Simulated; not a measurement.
Values are calculated unless marked as measured or tabulated.
The dubnium ion Db2+, configuration [Rn] 5f13.5 6d2 7s1 7p0.5 (fractional occupations, a model configuration). Code: a radial shooting solver on a logarithmic mesh with Libxc functionals. Model: Dirac Kohn-Sham, PBE, spin-unpolarised, spherical densities, finite nucleus; open shells fill j = l - 1/2 first; Fermi nuclear charge, rms radius 5.96 fm (estimated from 0.836 A^(1/3) + 0.57 fm).

Spin-orbit splittings of the eigenvalues, e(l+1/2) - e(l-1/2), with zeta = 2 splitting/(2l+1) and mean radii in bohr:

| shell | occ. | splitting (eV) | zeta (eV) | <r> j=l-1/2 | <r> j=l+1/2 |
|---|---|---|---|---|---|
| 2p | 6 | 7571 | 5048 | 0.03592 | 0.04810 |
| 3p | 6 | 1803 | 1202 | 0.1111 | 0.1328 |
| 3d | 10 | 331.9 | 132.8 | 0.1136 | 0.1197 |
| 4p | 6 | 500.1 | 333.4 | 0.2531 | 0.2937 |
| 4d | 10 | 85.91 | 34.36 | 0.2861 | 0.2974 |
| 4f | 14 | 24.53 | 7.010 | 0.2781 | 0.2834 |
| 5p | 6 | 135.2 | 90.16 | 0.5283 | 0.6116 |
| 5d | 10 | 19.74 | 7.897 | 0.6590 | 0.6862 |
| 5f | 13.5 | 3.399 | 0.9710 | 0.8775 | 0.9021 |
| 6p | 6 | 23.40 | 15.60 | 1.209 | 1.460 |
| 6d | 2 | 1.629 | 0.6517 | 2.032 | 2.154 |
| 7p | 0.5 | 2.893 | 1.929 | 3.195 | 3.765 |

Cost: the calculation behind this took 0.24 s of wall time on one thread (processor not recorded).
